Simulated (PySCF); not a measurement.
Unrelated species, one level of theory. Computed with TDDFT CAM-B3LYP/def2-SVPD, vertical, gas phase, core orbitals frozen in the response (PySCF). Geometries: PBE0-D3(BJ)/def2-SVP; one conformer of each isolated species. Triplets are in the Tamm–Dancoff approximation. Atoms past krypton carry core potentials; spin–orbit coupling is left out. Ions are computed without counter-ions or solvent.

Problem. Rank by computed lowest singlet excitation energy, lowest first.
A. `[Cl][Ti]([Cl])([Cl])[I]` (Cl3ITi)
B. `CN1CCN(C)C1=O` (C5H10N2O)
C. `C=CCC(=C)C(=O)C(F)(F)F` (C7H7F3O)
D. `CC(=S)C#N` (C3H3NS)
E. `CP(C)(C)=S` (C3H9PS)
F. `C=CSC#N` (C3H3NS)
G. `CCOCC[P+](CC)(CC)CC` ([C10H24OP]+)
H. `COBF` (CH4BFO)

Solution. D (2.10 eV), A (3.21 eV), C (3.96 eV), F (4.93 eV), E (5.94 eV), B (6.16 eV), G (7.51 eV), H (8.55 eV).

```csv
SMILES,S1 (eV),T1 (eV),α (au),LUMO (eV),f (S1),S1 mainly
CC(=S)C#N,2.10,1.61,62.4,-2.50,0.000,H→L (99%)
[Cl][Ti]([Cl])([Cl])[I],3.21,2.99,116.6,-2.91,0.000,H-1/H→L/L+1 (≥83%)
C=CCC(=C)C(=O)C(F)(F)F,3.96,3.38,89.8,-1.37,0.000,H-2→L (74%)
C=CSC#N,4.93,3.94,62.1,0.19,0.000,H→L (91%)
CP(C)(C)=S,5.94,–,85.1,0.86,0.070,H-1/H→L (≥84%)
CN1CCN(C)C1=O,6.16,6.03,78.4,1.15,0.000,H→L (90%)
CCOCC[P+](CC)(CC)CC,7.51,7.32,141.3,-2.25,0.015,H→L (46%)
COBF,8.55,7.53,32.3,1.10,0.017,H-1→L+1 (92%)
```

H and L stand for HOMO and LUMO; a dash means that no computed state gives the value. A slash joins orbitals within 0.01 eV of each other, whose weights are summed (≥ marks a lower bound).

Run times: 8 timed runs behind this (TDDFT CAM-B3LYP/def2-SVPD; inputs of 5 to 36 atoms) needed 19 s to 9.4 min of wall time each (median 94 s), on 1 to 2 threads of various AMD EPYC, Arm Neoverse and Intel Xeon processors (where recorded). Some hosts were shared, so the times are rough.
